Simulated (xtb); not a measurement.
xtb input (GFN2-xTB):

```bash
xtb mol.xyz --gfn 2 --ohess tight --chrg 1 --uhf 0
```
mol.xyz:
```
15

C      1.90280653    -0.69252284    -0.17280052
C      0.75190484    -0.41737058     0.84260599
B     -0.52148285     0.28090129     0.17227410
N     -1.21423631     1.40217773     0.57379693
N     -1.01528393    -0.37369354    -1.14900269
H      1.65867620    -1.39330220    -0.94056321
H      2.73604192    -1.15396996     0.38244393
H      2.27721549     0.17304540    -0.65475453
H      1.10014447     0.26016327     1.64028967
H      0.42588027    -1.31509398     1.26458810
H     -1.97456040     1.78138932     0.17856295
H     -0.90685893     1.85204725     1.46423585
H     -0.32471081    -0.41745136    -1.82978664
H     -1.83332341     0.02539863    -1.55023219
H     -1.27082581    -1.41079853    -1.01188565
```

Output:

```
           -------------------------------------------------
          |                Calculation Setup                |
           -------------------------------------------------

           -------------------------------------------------
          |                 G F N 2 - x T B                 |
           -------------------------------------------------

        Reference                      10.1021/acs.jctc.8b01176
      * Hamiltonian:
        H0-scaling (s, p, d)           1.850000    2.230000    2.230000
        zeta-weighting                 0.500000
      * Dispersion:
        s8                             2.700000
        a1                             0.520000
        a2                             5.000000
        s9                             5.000000
      * Repulsion:
        kExp                           1.500000    1.000000
        rExp                           1.000000
      * Coulomb:
        alpha                          2.000000
        third order                    shell-resolved
        anisotropic                    true
        a3                             3.000000
        a5                             4.000000
        cn-shift                       1.200000
        cn-exp                         4.000000
        max-rad                        5.000000

          ...................................................
          :                      SETUP                      :
          :.................................................:
          :  # basis functions                  30          :
          :  # atomic orbitals                  30          :
          :  # shells                           20          :
          :  # electrons                        30          :
          :  max. iterations                   250          :
          :  Hamiltonian                  GFN2-xTB          :
          :  restarted?                      false          :
          :  GBSA solvation                  false          :
          :  PC potential                    false          :
          :  electronic temp.          300.0000000     K    :
          :  accuracy                    1.0000000          :
          :  -> integral cutoff          0.2500000E+02      :
          :  -> integral neglect         0.1000000E-07      :
          :  -> SCF convergence          0.1000000E-05 Eh   :
          :  -> wf. convergence          0.1000000E-03 e    :
          :  Broyden damping             0.4000000          :
          :  net charge                          1          :
          :  unpaired electrons                  0          :
          ...................................................

 iter      E             dE          RMSdq      gap      omega  full diag
   1    -16.1718351 -0.161718E+02  0.524E+00    6.45       0.0  T
   2    -16.2973163 -0.125481E+00  0.357E+00    5.00       1.0  T
   3    -16.2997226 -0.240632E-02  0.180E+00    5.53       1.0  T
   4    -16.3107021 -0.109795E-01  0.956E-01    4.78       1.0  T
   5    -16.3204350 -0.973282E-02  0.242E-01    5.12       1.0  T
   6    -16.3204334  0.160404E-05  0.863E-02    5.15       1.0  T
[...]
   5 B    6 C           1     1.5744934     1.5744934     1.5744934
   6 C    6 C           1     1.5343928     1.5343928     1.5343928
   1 H    7 N           5     1.0174461     1.0253311     1.0085501
   5 B    7 N           2     1.4616369     1.5601830     1.3630907

           -------------------------------------------------
          |               Frequency Printout                |
           -------------------------------------------------
 projected vibrational frequencies (cm⁻¹)
eigval :       -0.00    -0.00     0.00     0.00     0.00     0.00
eigval :       42.99    66.33   212.72   261.09   335.95   366.29
eigval :      416.10   535.40   666.94   712.27   733.92   789.81
Molecule has no symmetry elements
It seems to be the C1 point group
eigval :      815.63   817.91   994.24   996.85  1078.79  1106.69
eigval :     1219.68  1292.48  1321.96  1420.84  1428.39  1437.99
eigval :     1443.64  1454.40  1502.29  1522.20  1550.07  2962.86
eigval :     2991.34  3014.86  3028.11  3068.81  3282.45  3330.90
eigval :     3342.05  3466.36  3494.26
 reduced masses (amu)
   1:  9.79   2: 10.39   3: 10.41   4: 11.18   5: 10.81   6:  9.97   7:  6.22   8:  2.51
   9:  9.27  10:  2.26  11:  8.59  12:  6.70  13:  9.12  14:  1.13  15: 10.73  16:  3.29
  17:  3.55  18:  4.37  19:  5.37  20:  4.69  21:  4.73  22:  3.48  23:  8.73  24:  8.35
  25:  3.24  26:  4.61  27:  3.03  28:  3.00  29:  1.97  30:  3.78  31:  1.70  32:  2.81
  33:  1.56  34:  1.53  35:  8.26  36:  1.92  37:  1.55  38:  1.70  39:  1.84  40:  1.63
  41:  1.87  42:  1.89  43:  1.60  44:  1.60  45:  2.05
 IR intensities (km·mol⁻¹)
   1: 13.95   2:  5.90   3:  6.23   4: 14.81   5: 11.67   6:  8.43   7:  1.33   8:  0.55
   9: 15.96  10:  2.23  11:  7.96  12:  5.89  13:  5.94  14:  1.44  15:  3.60  16:  0.28
  17:175.99  18: 11.46  19: 45.14  20:168.14  21: 90.56  22: 31.91  23:  3.41  24:145.10
  25:  1.93  26:  1.97  27:302.96  28:  9.27  29: 64.93  30: 82.21  31: 61.97  32: 11.77
  33:  8.10  34:  8.54  35:329.73  36:  3.46  37:  3.41  38: 32.16  39: 38.19  40:  5.09
  41:124.04  42: 74.69  43: 39.67  44: 30.96  45: 33.90
 Raman intensities (Ä⁴*amu⁻¹)
   1:  0.00   2:  0.00   3:  0.00   4:  0.00   5:  0.00   6:  0.00   7:  0.00   8:  0.00
   9:  0.00  10:  0.00  11:  0.00  12:  0.00  13:  0.00  14:  0.00  15:  0.00  16:  0.00
  17:  0.00  18:  0.00  19:  0.00  20:  0.00  21:  0.00  22:  0.00  23:  0.00  24:  0.00
  25:  0.00  26:  0.00  27:  0.00  28:  0.00  29:  0.00  30:  0.00  31:  0.00  32:  0.00
  33:  0.00  34:  0.00  35:  0.00  36:  0.00  37:  0.00  38:  0.00  39:  0.00  40:  0.00
  41:  0.00  42:  0.00  43:  0.00  44:  0.00  45:  0.00
 output can be read by thermo (or use thermo option).
 writing <g98.out> molden fake output.
 recommended (thermochemical) frequency scaling factor: 1.0
           -------------------------------------------------
          |             Thermodynamic Functions             |
           -------------------------------------------------

c1  symmetry found (for desy threshold:  0.10E+00) used in thermo

          ...................................................
          :                      SETUP                      :
          :.................................................:
          :  # frequencies                          39      :
          :  # imaginary freq.                       0      :
          :  linear?                             false      :
          :  only rotor calc.                    false      :
          :  symmetry                               c1      :
          :  rotational number                       1      :
          :  scaling factor                  1.0000000      :
          :  rotor cutoff                   50.0000000 cm⁻¹ :
          :  imag. cutoff                  -20.0000000 cm⁻¹ :
          :.................................................:

    mode    ω/cm⁻¹     T·S(HO)/kcal·mol⁻¹    T·S(FR)/kcal·mol⁻¹   T·S(vib)
   ------------------------------------------------------------------------
       1     42.99    -1.52537 ( 35.35%)    -1.10046 ( 64.65%)    -1.25065
       2     66.33    -1.26990 ( 75.60%)    -0.97228 ( 24.40%)    -1.19727
       3    212.72    -0.60232 ( 99.70%)    -0.62744 (  0.30%)    -0.60240
       4    261.09    -0.49328 ( 99.87%)    -0.56677 (  0.13%)    -0.49337
   ------------------------------------------------------------------------

   temp. (K)  partition function   enthalpy   heat capacity  entropy
                                   cal/mol     cal/K/mol   cal/K/mol   J/K/mol
 298.15  VIB   97.6                 2917.260     19.262     17.725
         ROT  0.111E+06              888.752      2.981     26.074
         INT  0.109E+08             3806.012     22.242     43.799
         TR   0.603E+27             1481.254      4.968     38.759
         TOT                        5287.2662    27.2106    82.5579   345.4223
Note: The following floating-point exceptions are signalling: IEEE_UNDERFLOW_FLAG IEEE_DENORMAL
normal termination of xtb

       T/K    H(0)-H(T)+PV         H(T)/Eh          T*S/Eh         G(T)/Eh
   ------------------------------------------------------------------------
    298.15    0.842580E-02    0.141758E+00    0.392259E-01    0.102532E+00
   ------------------------------------------------------------------------

         :::::::::::::::::::::::::::::::::::::::::::::::::::::
         ::                  THERMODYNAMIC                  ::
         :::::::::::::::::::::::::::::::::::::::::::::::::::::
         :: total free energy         -15.979256360692 Eh   ::
         ::.................................................::
         :: total energy              -16.081787934567 Eh   ::
         :: zero point energy           0.133331708846 Eh   ::
         :: G(RRHO) w/o ZPVE           -0.030800134971 Eh   ::
         :: G(RRHO) contrib.            0.102531573875 Eh   ::
         :::::::::::::::::::::::::::::::::::::::::::::::::::::

optimized geometry written to: xtbopt.xyz

           -------------------------------------------------
          | TOTAL ENERGY              -16.081787934567 Eh   |
          | TOTAL ENTHALPY            -15.940030430633 Eh   |
          | TOTAL FREE ENERGY         -15.979256360692 Eh   |
          | GRADIENT NORM               0.000270047001 Eh/α |
          | HOMO-LUMO GAP               5.507579306017 eV   |
           -------------------------------------------------

------------------------------------------------------------------------
------------------------------------------------------------------------
 total:
 SCF:
 ANC optimizer:
 analytical hessian:
```
